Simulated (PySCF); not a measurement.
Cost against size for one kind of job: PySCF 2.14.0, delta-SCF UKS SCAN, pcX-2 on the ionised atom, pcseg-1 elsewhere, spin-free X2C. Hardware: Arm Neoverse V1, one thread, on a shared host. Times come from a shared host and carry two figures at best.

```csv
species (SMILES),atoms,electrons,basis functions,SCF cycles,core holes,wall time
O=CCl,4,32,93,63,4,?
CN1CCCC1,17,48,170,65,4,40 s
C1CCNCC1,17,48,170,63,4,?
CC(C)[O][GeH2][NH2],17,76,183,71,4,65 s
CCC[O][GeH2][NH2],17,76,183,84,5,?
```

Task: Estimate the withheld figures.

Result: `O=CCl`: 5.0 s; `C1CCNCC1`: 37 s; `CCC[O][GeH2][NH2]`: 58 s.

Task: With all rows, how does the wall time grow with the number of basis functions N?

Result: A straight line through log(time) against log(N) has slope 3.6 between N = 93 and 183, and the rows scatter about it by a factor of about 1.1 (standard error of the fit). This is a fit to these rows, whose iteration counts differ, not the method's formal scaling.
